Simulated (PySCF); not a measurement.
**Calculated properties of tetramethoxymethane, `COC(OC)(OC)OC`**

Tetramethoxymethane, C₅H₁₂O₄.
SMILES with atom numbers: `[CH3:1][O:2][C:3]([O:4][CH3:5])([O:6][CH3:7])[O:8][CH3:9]` (hydrogens: H10, H11, H12 on C1; H13, H14, H15 on C5; H16, H17, H18 on C7; H19, H20, H21 on C9)

Structure used (PBE0-D3(BJ)/def2-SVP), in Å, numbered top down from 1:
```xyz
21
C5H12O4 angstrom
C      1.9332    0.0218    1.3458
O      0.7602    0.6797    0.9302
C     -0.0078    0.0089    0.0034
O      0.8033   -0.3156   -1.0624
C      0.2117   -1.1013   -2.0693
O     -0.5407   -1.1607    0.5010
C     -1.4775   -1.0156    1.5414
O     -1.0538    0.8318   -0.3552
C     -0.6984    2.1209   -0.7942
H      1.7167   -1.0067    1.6787
H      2.3357    0.5971    2.1899
H      2.6787   -0.0181    0.5369
H      0.0093   -2.1233   -1.7138
H     -0.7332   -0.6548   -2.4204
H      0.9266   -1.1369   -2.9019
H     -2.4168   -0.5721    1.1769
H     -1.0787   -0.3834    2.3518
H     -1.6738   -2.0230    1.9316
H     -1.6138    2.5842   -1.1850
H      0.0562    2.0750   -1.5968
H     -0.2992    2.7299    0.0312
```

Structural features include: ether.

From PBE0-D3(BJ)/def2-SVP geometry optimisation, gas phase (PySCF):

- Point group: S4
- Rotational constants A, B, C: 1.703, 1.482, 1.479 GHz

**CAM-B3LYP/def2-SVPD ground state, ΔSCF and vertical TDDFT (core frozen in the response) (PySCF)**

* Dipole moment: 0.00 D by symmetry (numerical residue 0.02 D)
* HOMO energy: -9.52 eV
* LUMO energy: 1.33 eV
* HOMO–LUMO gap: 10.85 eV
* Lowest singlet excitation: 8.03 eV (154 nm, f = 0.009 summed over 2 states within 0.01 eV)
* Lowest triplet excitation (Tamm–Dancoff): 7.91 eV
* Static isotropic polarisability: 79.7 au
* Vertical ionisation energy: 10.22 eV
* Electronic spatial extent ⟨r²⟩ about the centre of nuclear charge: 1170 bohr²

B97-2/pcSseg-1 ground state and GIAO shieldings, non-relativistic (PySCF):

* 13C chemical shifts (computed TMS as zero) by class: 120.3 (C3), 50.3 (C1/C5/C7/C9) ppm
* 1H chemical shifts (computed TMS as zero) by class: 3.23 (H10/H11/H12/H13/H14/H15/H16/H17/H18/H19/H20/H21) ppm
* Isotropic shieldings of nuclei other than C and H, by class: 266 (O2/O4/O6/O8) ppm

From delta-SCF UKS SCAN, pcX-2 on the ionised atom, pcseg-1 elsewhere, spin-free X2C (PySCF):

* Core binding energies: C1s 292.0 (C1/C5/C7/C9), C1s 296.0 (C3), O1s 538.5 (O2/O4/O6/O8) eV

Monoisotopic mass (most abundant isotopes): 136.0736 u.

The rotational constants are those of a prolate symmetric top; the small spread among constants that symmetry makes equal is optimisation noise. The vertical singlet–triplet gap S1 − T1 is 0.12 eV (TDDFT singlet less Tamm–Dancoff triplet). Point group S4 forbids a permanent dipole, so the rigid molecule has no electric-dipole pure rotational spectrum. With B = h/(8π²I), that is 505.379 GHz u Å² over I, the principal moments of inertia are 296.7, 340.9 and 341.7 u Å² (most abundant isotopes); the inertial defect Ic − Ia − Ib is -295.9 u Å² (zero for a rigid planar frame, negative otherwise). The 10 singlets span 8.03 to 9.06 eV, and their oscillator strengths add up to 0.17. S1 lies 2.82 eV below the HOMO–LUMO gap.

 NMR classes are plain means over equivalent atoms (diastereotopic ones count apart unless rotation or inversion swaps them), as if these changed places fast; in this geometry the members of some classes differ.

One conformer stands for the species.

Timing: 4 timed runs behind this (inputs of 21 atoms) took 33 s to 6.3 min of wall time each, on one thread (processor not recorded). Among them: B97-2/pcSseg-1 NMR shielding, 33 s; PBE0-D3(BJ)/def2-SVP geometry optimisation, 2.5 min; TDDFT CAM-B3LYP/def2-SVPD, 6.3 min. The times give a sense of scale, and aren't a controlled comparison.
